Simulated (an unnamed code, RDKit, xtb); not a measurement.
System: C$_{4}$H$_{10}$Si$_{2}$ (charge 0, singlet). SMILES: [SiH3]CC#CC[SiH3]

Atoms: Si1, C2, C3, C4, C5, Si6, H7, H8, H9, H10, H11, H12, H13, H14, H15, H16. Bonds: Si1-C2, Si1-H7, Si1-H8, Si1-H9, C2-C3, C2-H10, C2-H11, C3-C4, C4-C5, C5-Si6, C5-H12, C5-H13, Si6-H14, Si6-H15, Si6-H16.

Optimised bond lengths (Å) and angles (degrees) at several levels: UFF with RDKit; GFN1-xTB with xtb; GFN2-xTB with xtb; SVWN5/def2-TZVP with the unnamed code; r2SCAN/def2-TZVP with the unnamed code; PBE0/def2-TZVP with the unnamed code; wB97X-V/def2-TZVP with the unnamed code.

| coordinate | UFF | GFN1-xTB | GFN2-xTB | SVWN5/def2-TZVP | r2SCAN/def2-TZVP | PBE0/def2-TZVP | wB97X-V/def2-TZVP |
|---|---|---|---|---|---|---|---|
| Si1-C2 | 1.868 | 1.906 | 1.910 | 1.880 | 1.893 | 1.892 | 1.891 |
| Si1-H7 | 1.470 | 1.454 | 1.466 | 1.498 | 1.487 | 1.489 | 1.486 |
| Si1-H8 | 1.471 | 1.451 | 1.463 | 1.494 | 1.483 | 1.485 | 1.483 |
| C2-C3 | 1.463 | 1.469 | 1.445 | 1.434 | 1.447 | 1.447 | 1.461 |
| C2-H10 | 1.109 | 1.100 | 1.093 | 1.106 | 1.096 | 1.096 | 1.096 |
| C3-C4 | 1.206 | 1.206 | 1.200 | 1.212 | 1.209 | 1.205 | 1.203 |
| C5-Si6 | 1.868 | 1.906 | 1.910 | 1.880 | 1.893 | 1.892 | 1.891 |
| C2-Si1-H7 | 109.4 | 111.2 | 108.0 | 110.2 | 109.6 | 109.4 | 109.5 |
| C2-Si1-H9 | 109.5 | 109.0 | 109.4 | 109.3 | 109.7 | 109.9 | 109.8 |
| H7-Si1-H8 | 109.5 | 109.2 | 110.1 | 109.4 | 109.2 | 109.1 | 109.2 |
| H7-Si1-H9 | 109.5 | 109.2 | 109.9 | 109.3 | 109.2 | 109.1 | 109.2 |
| H8-Si1-H9 | 109.5 | 109.3 | 110.1 | 109.5 | 109.5 | 109.4 | 109.5 |
